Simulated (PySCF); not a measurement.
Cl6Ga2, triplet, at a GFN2-xTB geometry of the parent state (such geometries of metal compounds can be far from the true shape) (a higher spin typed on purpose: for a closed-shell molecule this is an excited state); DF-PBE/pcseg-1 (PySCF).

Input for PySCF:
```python
from pyscf import gto, scf, dft

mol = gto.M(
    atom='''
Ga    1.623644    0.000118    0.002171
Ga   -1.623644   -0.000118   -0.002171
Cl   -0.000124    1.641645    0.003067
Cl    2.576549   -0.003268    1.853255
Cl    2.581495    0.003644   -1.846358
Cl    0.000124   -1.641645   -0.003067
Cl   -2.581495   -0.003644    1.846358
Cl   -2.576549    0.003268   -1.853255
''',
    basis='pcseg-1',
    charge=0,
    spin=2,
    verbose=4,
)

mf = dft.UKS(mol)
mf.xc = 'pbe'
mf = mf.density_fit(auxbasis='def2-universal-jkfit')
mf.kernel()
mf.analyze()
```

It wrote (shortened):

```
PySCF version 2.14.0

[INPUT] verbose = 4
[INPUT] num. atoms = 8
[INPUT] num. electrons = 164
[INPUT] charge = 0
[INPUT] spin (= nelec alpha-beta = 2S) = 2
[INPUT] symmetry False subgroup None
[INPUT] Mole.unit = angstrom
[INPUT] Symbol           X                Y                Z      unit          X                Y                Z       unit  Magmom
[...]
nuclear repulsion = 1997.5902271877
number of shells = 24
number of NR pGTOs = 428
number of NR cGTOs = 162
basis = pcseg-1
ecp = {}

******** <class 'pyscf.df.df_jk.DFUKS'> ********
method = DFUKS
initial guess = minao
damping factor = 0
level_shift factor = 0
DIIS = <class 'pyscf.scf.diis.CDIIS'>
diis_start_cycle = 1
diis_space = 8
diis_damp = 0
SCF conv_tol = 1e-09
SCF conv_tol_grad = None
SCF max_cycles = 50
direct_scf = False
number electrons alpha = 83  beta = 81
XC library pyscf.dft.libxc version 7.1.2
    S. Lehtola, C. Steigemann, M. J. T. Oliveira, and M. A. L. Marques,  SoftwareX 7, 1–5 (2018)
XC functionals = pbe
    J. P. Perdew, K. Burke, and M. Ernzerhof,  Phys. Rev. Lett. 77, 3865 (1996)
    J. P. Perdew, K. Burke, and M. Ernzerhof,  Phys. Rev. Lett. 78, 1396 (1997)
    J. P. Perdew, K. Burke, and M. Ernzerhof,  Phys. Rev. Lett. 77, 3865 (1996)
    J. P. Perdew, K. Burke, and M. Ernzerhof,  Phys. Rev. Lett. 78, 1396 (1997)
radial grids:
    Treutler-Ahlrichs [JCP 102, 346 (1995); DOI:10.1063/1.469408] (M4) radial grids

becke partition: Becke, JCP 88, 2547 (1988); DOI:10.1063/1.454033
pruning grids: <function nwchem_prune>
grids dens level: 3
symmetrized grids: False
atomic radii adjust function: <function treutler_atomic_radii_adjust>
small_rho_cutoff = 0
Set gradient conv threshold to 3.16228e-05
tot grids = 155088
init E= -6608.83065327958

cycle= 1 E= -6608.74106991433  delta_E= 0.0896  |g|= 0.409  |ddm|= 3.69

cycle= 2 E= -6608.44782377388  delta_E= 0.293  |g|= 0.778  |ddm|= 5.12

cycle= 3 E= -6608.78833724874  delta_E= -0.341  |g|= 0.245  |ddm|= 4.89

cycle= 4 E= -6608.82432969258  delta_E= -0.036  |g|= 0.152  |ddm|= 1.37

cycle= 5 E= -6608.8416626013  delta_E= -0.0173  |g|= 0.0465  |ddm|= 0.31

cycle= 6 E= -6608.84316382054  delta_E= -0.0015  |g|= 0.0165  |ddm|= 0.11

cycle= 7 E= -6608.84277416728  delta_E= 0.00039  |g|= 0.0219  |ddm|= 0.121

cycle= 8 E= -6608.83063029544  delta_E= 0.0121  |g|= 0.0987  |ddm|= 0.633

cycle= 9 E= -6608.84325080044  delta_E= -0.0126  |g|= 0.00998  |ddm|= 0.576

cycle= 10 E= -6608.84323336933  delta_E= 1.74e-05  |g|= 0.0108  |ddm|= 0.0412

cycle= 11 E= -6608.84330866264  delta_E= -7.53e-05  |g|= 0.00713  |ddm|= 0.0333

cycle= 12 E= -6608.84332350168  delta_E= -1.48e-05  |g|= 0.00627  |ddm|= 0.0273

cycle= 13 E= -6608.84333768758  delta_E= -1.42e-05  |g|= 0.0053  |ddm|= 0.0104

cycle= 14 E= -6608.84334748525  delta_E= -9.8e-06  |g|= 0.00444  |ddm|= 0.0229

cycle= 15 E= -6608.84336490167  delta_E= -1.74e-05  |g|= 0.00241  |ddm|= 0.00749

cycle= 16 E= -6608.84336892848  delta_E= -4.03e-06  |g|= 0.0017  |ddm|= 0.0163

cycle= 17 E= -6608.84336576339  delta_E= 3.17e-06  |g|= 0.00239  |ddm|= 0.0353

cycle= 18 E= -6608.84337118949  delta_E= -5.43e-06  |g|= 0.000906  |ddm|= 0.0241

cycle= 19 E= -6608.84337028418  delta_E= 9.05e-07  |g|= 0.0013  |ddm|= 0.00655

cycle= 20 E= -6608.84337208453  delta_E= -1.8e-06  |g|= 0.000293  |ddm|= 0.0048

cycle= 21 E= -6608.84337205032  delta_E= 3.42e-08  |g|= 0.000345  |ddm|= 0.00496

cycle= 22 E= -6608.84337211902  delta_E= -6.87e-08  |g|= 0.000227  |ddm|= 0.00179

cycle= 23 E= -6608.84337217147  delta_E= -5.25e-08  |g|= 4.21e-05  |ddm|= 0.0021

cycle= 24 E= -6608.84337208744  delta_E= 8.4e-08  |g|= 0.000263  |ddm|= 0.00127

cycle= 25 E= -6608.84337217319  delta_E= -8.57e-08  |g|= 1.59e-05  |ddm|= 0.00126

cycle= 26 E= -6608.84337217005  delta_E= 3.14e-09  |g|= 5.43e-05  |ddm|= 0.000553

cycle= 27 E= -6608.84337217339  delta_E= -3.34e-09  |g|= 8.24e-06  |ddm|= 0.000476

cycle= 28 E= -6608.84337217337  delta_E= 2.18e-11  |g|= 8.77e-06  |ddm|= 5.14e-05

Extra cycle  E= -6608.84337215975  delta_E= 1.36e-08  |g|= 0.00011  |ddm|= 0.000405
SCF not converged.
SCF energy = -6608.84337215975 after 50 cycles  <S^2> = 2.0010563  2S+1 = 3.0007041
**** SCF Summaries ****
Total Energy =                       -6608.843372159746650
Nuclear Repulsion Energy =            1997.590227187698019
One-electron Energy =               -13167.783554098768946
Two-electron Energy =                 4561.349954751324731
Two-electron Coulomb Energy =         4879.519807165645034
DFT Exchange-Correlation Energy =     -318.169852414320530
**** MO energy ****
                             alpha | beta                alpha | beta
[...]
To work with the spin densities directly, `use mulliken_meta_spin()` only printing them here.

 ** Mulliken spin pop alpha/beta on meta-lowdin orthogonal AOs **
 ** Mulliken Spin Density (per AO)  **
spin_pop of  0 Ga 1s        0.00000
spin_pop of  0 Ga 2s        0.00002
spin_pop of  0 Ga 3s        0.00069
spin_pop of  0 Ga 4s        0.27861
spin_pop of  0 Ga 5s        0.00574
spin_pop of  0 Ga 2px       0.00000
spin_pop of  0 Ga 2py       0.00000
spin_pop of  0 Ga 2pz       0.00000
spin_pop of  0 Ga 3px      -0.00000
spin_pop of  0 Ga 3py      -0.00000
spin_pop of  0 Ga 3pz      -0.00000
spin_pop of  0 Ga 4px      -0.00398
spin_pop of  0 Ga 4py       0.00508
spin_pop of  0 Ga 4pz      -0.00424
spin_pop of  0 Ga 5px       0.00082
spin_pop of  0 Ga 5py       0.00029
spin_pop of  0 Ga 5pz      -0.00012
spin_pop of  0 Ga 3dxy     -0.00006
spin_pop of  0 Ga 3dyz     -0.00005
spin_pop of  0 Ga 3dz^2     0.00008
spin_pop of  0 Ga 3dxz      0.00002
spin_pop of  0 Ga 3dx2-y2    0.00000
spin_pop of  0 Ga 4dxy     -0.00002
spin_pop of  0 Ga 4dyz     -0.00003
spin_pop of  0 Ga 4dz^2     0.00099
spin_pop of  0 Ga 4dxz     -0.00020
spin_pop of  0 Ga 4dx2-y2    0.00303
spin_pop of  1 Ga 1s        0.00000
spin_pop of  1 Ga 2s        0.00002
spin_pop of  1 Ga 3s        0.00069
spin_pop of  1 Ga 4s        0.27863
spin_pop of  1 Ga 5s        0.00574
spin_pop of  1 Ga 2px       0.00000
spin_pop of  1 Ga 2py       0.00000
spin_pop of  1 Ga 2pz       0.00000
spin_pop of  1 Ga 3px      -0.00000
spin_pop of  1 Ga 3py      -0.00000
spin_pop of  1 Ga 3pz      -0.00000
spin_pop of  1 Ga 4px      -0.00398
spin_pop of  1 Ga 4py       0.00508
spin_pop of  1 Ga 4pz      -0.00424
spin_pop of  1 Ga 5px       0.00082
spin_pop of  1 Ga 5py       0.00029
spin_pop of  1 Ga 5pz      -0.00012
spin_pop of  1 Ga 3dxy     -0.00006
spin_pop of  1 Ga 3dyz     -0.00005
spin_pop of  1 Ga 3dz^2     0.00008
spin_pop of  1 Ga 3dxz      0.00002
spin_pop of  1 Ga 3dx2-y2    0.00000
spin_pop of  1 Ga 4dxy     -0.00002
spin_pop of  1 Ga 4dyz     -0.00003
spin_pop of  1 Ga 4dz^2     0.00099
spin_pop of  1 Ga 4dxz     -0.00020
spin_pop of  1 Ga 4dx2-y2    0.00303
spin_pop of  2 Cl 1s        0.00000
spin_pop of  2 Cl 2s        0.00001
spin_pop of  2 Cl 3s        0.01563
spin_pop of  2 Cl 4s        0.00008
spin_pop of  2 Cl 2px      -0.00000
spin_pop of  2 Cl 2py       0.00000
spin_pop of  2 Cl 2pz       0.00001
spin_pop of  2 Cl 3px      -0.00728
spin_pop of  2 Cl 3py       0.04751
spin_pop of  2 Cl 3pz       0.07980
spin_pop of  2 Cl 4px       0.00001
spin_pop of  2 Cl 4py       0.00204
spin_pop of  2 Cl 4pz      -0.00001
spin_pop of  2 Cl 3dxy      0.00005
spin_pop of  2 Cl 3dyz      0.00011
spin_pop of  2 Cl 3dz^2     0.00092
spin_pop of  2 Cl 3dxz     -0.00001
spin_pop of  2 Cl 3dx2-y2    0.00050
spin_pop of  3 Cl 1s        0.00000
spin_pop of  3 Cl 2s        0.00000
spin_pop of  3 Cl 3s        0.01065
spin_pop of  3 Cl 4s        0.00007
spin_pop of  3 Cl 2px       0.00001
spin_pop of  3 Cl 2py      -0.00000
spin_pop of  3 Cl 2pz       0.00001
spin_pop of  3 Cl 3px       0.17727
spin_pop of  3 Cl 3py      -0.00132
spin_pop of  3 Cl 3pz       0.09777
spin_pop of  3 Cl 4px       0.00029
spin_pop of  3 Cl 4py       0.00005
spin_pop of  3 Cl 4pz       0.00152
spin_pop of  3 Cl 3dxy      0.00001
spin_pop of  3 Cl 3dyz      0.00007
spin_pop of  3 Cl 3dz^2     0.00019
spin_pop of  3 Cl 3dxz      0.00022
spin_pop of  3 Cl 3dx2-y2    0.00007
spin_pop of  4 Cl 1s        0.00000
spin_pop of  4 Cl 2s        0.00000
spin_pop of  4 Cl 3s        0.01065
spin_pop of  4 Cl 4s        0.00007
spin_pop of  4 Cl 2px       0.00001
spin_pop of  4 Cl 2py      -0.00000
spin_pop of  4 Cl 2pz       0.00001
spin_pop of  4 Cl 3px       0.17716
spin_pop of  4 Cl 3py      -0.00132
spin_pop of  4 Cl 3pz       0.09813
spin_pop of  4 Cl 4px       0.00029
spin_pop of  4 Cl 4py       0.00005
spin_pop of  4 Cl 4pz       0.00152
spin_pop of  4 Cl 3dxy      0.00001
spin_pop of  4 Cl 3dyz      0.00007
spin_pop of  4 Cl 3dz^2     0.00019
spin_pop of  4 Cl 3dxz      0.00022
spin_pop of  4 Cl 3dx2-y2    0.00007
spin_pop of  5 Cl 1s        0.00000
spin_pop of  5 Cl 2s        0.00001
spin_pop of  5 Cl 3s        0.01563
spin_pop of  5 Cl 4s        0.00008
spin_pop of  5 Cl 2px      -0.00000
spin_pop of  5 Cl 2py       0.00000
spin_pop of  5 Cl 2pz       0.00001
spin_pop of  5 Cl 3px      -0.00728
spin_pop of  5 Cl 3py       0.04751
spin_pop of  5 Cl 3pz       0.07981
spin_pop of  5 Cl 4px       0.00001
spin_pop of  5 Cl 4py       0.00204
spin_pop of  5 Cl 4pz      -0.00001
spin_pop of  5 Cl 3dxy      0.00005
spin_pop of  5 Cl 3dyz      0.00011
spin_pop of  5 Cl 3dz^2     0.00092
spin_pop of  5 Cl 3dxz     -0.00001
spin_pop of  5 Cl 3dx2-y2    0.00050
spin_pop of  6 Cl 1s        0.00000
spin_pop of  6 Cl 2s        0.00000
spin_pop of  6 Cl 3s        0.01065
spin_pop of  6 Cl 4s        0.00007
spin_pop of  6 Cl 2px       0.00001
spin_pop of  6 Cl 2py      -0.00000
spin_pop of  6 Cl 2pz       0.00001
spin_pop of  6 Cl 3px       0.17708
spin_pop of  6 Cl 3py      -0.00132
spin_pop of  6 Cl 3pz       0.09811
spin_pop of  6 Cl 4px       0.00029
spin_pop of  6 Cl 4py       0.00005
spin_pop of  6 Cl 4pz       0.00152
spin_pop of  6 Cl 3dxy      0.00001
spin_pop of  6 Cl 3dyz      0.00007
spin_pop of  6 Cl 3dz^2     0.00019
spin_pop of  6 Cl 3dxz      0.00022
spin_pop of  6 Cl 3dx2-y2    0.00007
spin_pop of  7 Cl 1s        0.00000
spin_pop of  7 Cl 2s        0.00000
spin_pop of  7 Cl 3s        0.01065
spin_pop of  7 Cl 4s        0.00007
spin_pop of  7 Cl 2px       0.00001
spin_pop of  7 Cl 2py      -0.00000
spin_pop of  7 Cl 2pz       0.00001
spin_pop of  7 Cl 3px       0.17723
spin_pop of  7 Cl 3py      -0.00132
spin_pop of  7 Cl 3pz       0.09774
spin_pop of  7 Cl 4px       0.00029
spin_pop of  7 Cl 4py       0.00005
spin_pop of  7 Cl 4pz       0.00152
spin_pop of  7 Cl 3dxy      0.00001
spin_pop of  7 Cl 3dyz      0.00007
spin_pop of  7 Cl 3dz^2     0.00019
spin_pop of  7 Cl 3dxz      0.00022
spin_pop of  7 Cl 3dx2-y2    0.00007
 ** Mulliken Spin Density (per atom)  **
spin density of  0 Ga =      0.28668
spin density of  1 Ga =      0.28669
spin density of  2 Cl =      0.13938
spin density of  3 Cl =      0.28688
spin density of  4 Cl =      0.28714
spin density of  5 Cl =      0.13938
spin density of  6 Cl =      0.28703
spin density of  7 Cl =      0.28682
 ** Mulliken pop alpha/beta on meta-lowdin orthogonal AOs **
 ** Mulliken pop       alpha | beta **
In total            83.00000 | 81.00000
 ** Mulliken atomic charges   ( Nelec_alpha | Nelec_beta ) **
charge of  0Ga =      0.37643  (    15.45512     15.16845 )
charge of  1Ga =      0.37642  (    15.45514     15.16844 )
charge of  2Cl =     -0.11347  (     8.62642      8.48705 )
charge of  3Cl =     -0.13157  (     8.70923      8.42234 )
charge of  4Cl =     -0.13129  (     8.70921      8.42208 )
charge of  5Cl =     -0.11346  (     8.62642      8.48704 )
charge of  6Cl =     -0.13141  (     8.70922      8.42219 )
charge of  7Cl =     -0.13164  (     8.70923      8.42241 )
Dipole moment(X, Y, Z, Debye):  0.00243, -0.00005, -0.00048
```

The run did not converge; its last values are not results.
